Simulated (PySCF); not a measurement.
**Computed properties of Al(H)3(NH3) (AlH6N), SMILES N.[AlH3] (of its parts, which are bonded in the computed structure), neutral, multiplicity 1**

Al(H)3(NH3) (AlH₆N), SMILES N.[AlH3] (of its parts, which are bonded in the computed structure), neutral, multiplicity 1. Geometry optimised at PBE0-D3(BJ)/def2-TZVP. The values are those of a single conformer. All values are computed for the isolated molecule unless a solvent is named; none is compared with measurement here.

**Structure.** The optimised structure has C3v symmetry. All 18 harmonic modes at PBE0-D3(BJ)/def2-TZVP (PySCF) are real, so it is a minimum.

**Vibrations.** The strongest infrared lines (harmonic, unscaled, degenerate partners summed) lie at 1847 cm⁻¹ (700 km/mol, H 95 %), 780 cm⁻¹ (495 km/mol, H 90 %), 762 cm⁻¹ (453 km/mol, H 92 %). The softest mode is at 131 cm⁻¹ and the zero-point energy is 36.9 kcal/mol.

**Electronic structure.** M06-2X/def2-TZVPD (PySCF) places the frontier levels at -8.57 and -0.43 eV, a gap of 8.14 eV, and gives a dipole moment of 5.36 D and a mean polarisability of 46.3 bohr³.

**Excitations.** TDDFT-M06-2X/def2-SVPD (PySCF) has S1 at 6.11 eV (203 nm, f = 0.045, weak); the most intense of the 10 singlets computed lies at 8.22 eV (f = 0.66). Strengths of degenerate partners are summed. T1 (TDA) is at 5.92 eV. No vertical singlet excitation falls in the visible range (under 3.1 eV).

**NMR.** GIAO shifts at B3LYP/pcSseg-2 (PySCF) (non-relativistic, atoms alike by connectivity averaged): ¹H from 2.0 to 4.2 ppm against TMS.
